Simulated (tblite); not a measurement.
Compound: C₃H₉GaO₂Si.
Bonds: C1–C2 (double), C2–O3, O3–C4, C2–Ga5, Ga5–O6, O6–Si7. Hydrogens: H8, H9 on C1; H10, H11, H12 on C4; H13 on Ga5; H14, H15, H16 on Si7.

Computed with GFN2-xTB (tblite), gas phase: L-BFGS steps from a force-field or distance-geometry start until the largest atomic force falls under 0.01 eV/Å.

The end geometry, which sets the zero of energy:
```
atom  x, y, z in Å
C1     -1.1799   -1.5520    0.3624
C2     -0.9232   -0.2549    0.3383
O3     -1.7998    0.7962    0.3824
C4     -3.1842    0.5150    0.4507
Ga5     0.6678    0.9526    0.2278
O6      2.3417    0.4582    0.1367
Si7     3.8947   -0.0367    0.0757
H8     -2.1696   -1.9805    0.4226
H9     -0.3528   -2.2433    0.3208
H10    -3.6926    1.4756    0.5086
H11    -3.4147   -0.0791    1.3396
H12    -3.5131   -0.0241   -0.4426
H13     0.4015    2.4823    0.2211
H14     4.6007    0.6448    1.1634
H15     4.4128    0.3460   -1.2403
H16     3.9031   -1.4911    0.2562
```

**Question.** These geometries come from the run, each turned onto the end geometry. Order them by energy, lowest first.
A.
```
atom  x, y, z in Å
C1     -1.6069   -1.7770    0.0565
C2     -1.0145   -0.5934    0.0899
O3     -1.5825    0.6149    0.4429
C4     -2.9636    0.6714    0.7449
Ga5     0.6879    0.4422   -0.2220
O6      2.3818    0.0588    0.0602
Si7     3.9881    0.2530    0.2856
H8     -2.6364   -1.9270    0.3617
H9     -1.0561   -2.6530   -0.2533
H10    -3.1903    1.7021    1.0107
H11    -3.2092    0.0153    1.5834
H12    -3.5710    0.3912   -0.1184
H13     0.4853    1.9454   -0.5481
H14     4.2026    1.2869    1.3102
H15     4.5913    0.6367   -0.9907
H16     4.4860   -1.0584    0.7099
```
B.
```
atom  x, y, z in Å
C1     -1.5954   -1.6055    0.0321
C2     -1.0198   -0.4181    0.2100
O3     -1.6301    0.7645    0.4891
C4     -3.0182    0.7068    0.7161
Ga5     0.9225    0.0719    0.0774
O6      2.4960   -0.7115    0.5520
Si7     3.7878    0.2687    0.3118
H8     -2.6499   -1.8208    0.1401
H9     -0.9408   -2.4116   -0.2546
H10    -3.3318    1.7144    0.9735
H11    -3.2118    0.0186    1.5424
H12    -3.5581    0.3511   -0.1670
H13     1.3464    1.3456   -0.7799
H14     3.6058    1.4674    1.1853
H15     3.7097    0.6524   -1.1112
H16     5.0803   -0.3849    0.6062
```
C.
```
atom  x, y, z in Å
C1     -1.1955   -1.5481    0.2464
C2     -0.9368   -0.2510    0.2300
O3     -1.7994    0.8000    0.3953
C4     -3.1750    0.5153    0.5697
Ga5     0.6615    0.9400    0.0346
O6      2.3346    0.4359    0.0990
Si7     3.8959   -0.0338    0.1659
H8     -2.1736   -1.9792    0.4041
H9     -0.3801   -2.2393    0.1018
H10    -3.6792    1.4697    0.7096
H11    -3.3338   -0.1130    1.4514
H12    -3.5741    0.0126   -0.3158
H13     0.4120    2.4688   -0.1086
H14     4.5178    0.6858    1.2804
H15     4.4942    0.3302   -1.1204
H16     3.9240   -1.4849    0.3798
```
D.
```
atom  x, y, z in Å
C1     -1.2058   -1.5592    0.0980
C2     -0.9253   -0.2672    0.0726
O3     -1.7498    0.7898    0.3654
C4     -3.0918    0.5099    0.7130
Ga5     0.6382    0.9461   -0.2110
O6      2.3140    0.4880   -0.0282
Si7     3.8364   -0.0194    0.2610
H8     -2.1652   -1.9722    0.3726
H9     -0.4339   -2.2644   -0.1647
H10    -3.5758    1.4694    0.8813
H11    -3.1337   -0.0901    1.6266
H12    -3.5958   -0.0242   -0.0971
H13     0.3649    2.4637   -0.3836
H14     4.3197    0.7253    1.4268
H15     4.6147    0.2719   -0.9447
H16     3.7818   -1.4587    0.5353
```
E.
```
atom  x, y, z in Å
C1     -1.6232   -1.7932    0.0678
C2     -0.9645   -0.6505    0.1899
O3     -1.4964    0.5736    0.5485
C4     -2.8891    0.7199    0.7397
Ga5     0.7485    0.3139   -0.1466
O6      2.3478   -0.2428    0.2772
Si7     3.8835    0.2912    0.3026
H8     -2.6872   -1.9384    0.2300
H9     -1.0626   -2.6573   -0.2419
H10    -3.0497    1.7706    0.9832
H11    -3.2616    0.0751    1.5377
H12    -3.4229    0.4606   -0.1735
H13     0.6494    1.7798   -0.6575
H14     4.0203    1.4671    1.1889
H15     4.2257    0.7617   -1.0326
H16     4.5743   -0.9222    0.7100
```

**Answer.** C (0.005 eV), D (0.015 eV), A (0.092 eV), E (0.193 eV), B (0.635 eV).

In the order of the answer:

```
step  E above end (eV)  largest force (eV/Å)  rms force component (eV/Å)  rms distance from end (Å)  rms bond change (Å)  bond most changed (Å)
 128             0.005                  0.04                       0.013                      0.156                0.001         Ga5–H13 +0.003
  99             0.015                  0.02                       0.008                      0.346                0.001           C2–O3 +0.003
  48             0.092                  0.14                       0.053                      0.616                0.006          C2–Ga5 +0.017
  25             0.193                  0.40                       0.122                      0.713                0.007         Si7–H14 +0.014
   8             0.635                  0.55                       0.180                      0.903                0.024          Ga5–O6 +0.073
```

The cost below is that of the whole relaxation. Time: 2.5 s wall. Hardware: Intel Xeon at 2.70 GHz, one thread, no GPU, shared host.
